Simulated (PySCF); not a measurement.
Ligand series L-Au-X. Gas-phase values, no solvent. One relaxed conformer stands for each flexible species; it need not be the lowest. Multiplicities are imposed; where one is given, others were not computed.

The HOMO–LUMO gap from two functionals at the same geometries (PBE-D3(BJ)/def2-SVP), both in PySCF: PBE-D3(BJ)/def2-TZVP and TPSSh-D3(BJ)/def2-TZVP. 

| species | PBE-D3(BJ)/def2-TZVP (eV) | TPSSh-D3(BJ)/def2-TZVP (eV) |
|---|---|---|
| L = H2O, X = CH3 ([Au(H2O)(CH3)]) | 3.93 | 4.81 |
| L = H2O, X = H ([Au(H2O)(H)]) | 3.99 | 4.89 |
| L = H2O, X = OH ([Au(H2O)(OH)]) | 2.87 | 4.06 |
| L = H2O, X = CN ([Au(H2O)(CN)]) | 4.20 | 5.23 |
| L = CNH, X = CH3 ([Au(CNH)(CH3)]) | 3.79 | 4.68 |
| L = CNH, X = H | 3.86 | 4.80 |

Over these rows, drawn at random from the members with no instability flagged (it was tested for open shells, ions and some series alone), PBE minus TPSSh-D3(BJ): mean -0.97 eV, from -1.19 eV to -0.88 eV.
